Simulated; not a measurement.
Species: Rf V. Configuration: [Rn] 5f14 (the NIST ground configuration).

Method: scalar-relativistic Kohn-Sham, r2SCAN, spin-polarised, spherical densities, finite nucleus; meta-GGA in the generalised Kohn-Sham scheme; Fermi nuclear charge, rms radius 5.95 fm (estimated from 0.836 A^(1/3) + 0.57 fm); computed with a radial shooting solver on a logarithmic mesh with Libxc functionals.

Energy parts (eV):
part                       energy
total                 -1046628.60
kinetic                1309163.43
electron-nucleus      -2717637.72
Hartree                 377942.17
exchange-correlation    -16096.48

Orbitals (lengths in bohr, moments of r in powers of bohr):
orbital  occ.  eigenvalue (eV)       <r^4>
1s          2        -157847.7   9.869e-08
2s          2        -31091.17  0.00001262
2p          6        -24503.19  0.00001339
3s          2        -8193.911   0.0004442
3p          6        -6409.130   0.0005949
3d         10        -5145.729   0.0004709
4s          2        -2270.536    0.008461
4p          6        -1689.512     0.01269
4d         10        -1205.592     0.01554
4f         14        -729.8138     0.01516
5s          2        -568.2601      0.1342
5p          6        -381.0116      0.2325
5d         10        -211.6663      0.4332
5f         14         -56.6055       1.996
6s          2        -117.5153       2.998
6p          6         -72.4037       7.385
6d          0         -35.3133       31.60
7s          0         -34.6063       77.62

The highest occupied level is 5f at -56.606 eV. The density falls to 0.001 e/bohr^3 at r = 3.03 bohr. The electron density at the nucleus is 1.95e+07 e/bohr^3 (large components only). For comparison, the ionisation energy in NIST's Atomic Spectra Database is 64 eV (theoretical). In exact Kohn-Sham theory the highest level is minus the ionisation energy, but local and semilocal functionals leave it too shallow, through self-interaction and a potential that decays too fast; potentials with the right tail come closer. Summed over all electrons, <r^2> = 42.61 bohr^2, which gives a Langevin (diamagnetic) susceptibility term of -33.7 x 10^-6 cm^3/mol.

Beside tabulated values, note that scalar-relativistic runs lack spin-orbit coupling.

Time and hardware: the run behind this took 0.31 s on one thread (processor not recorded).
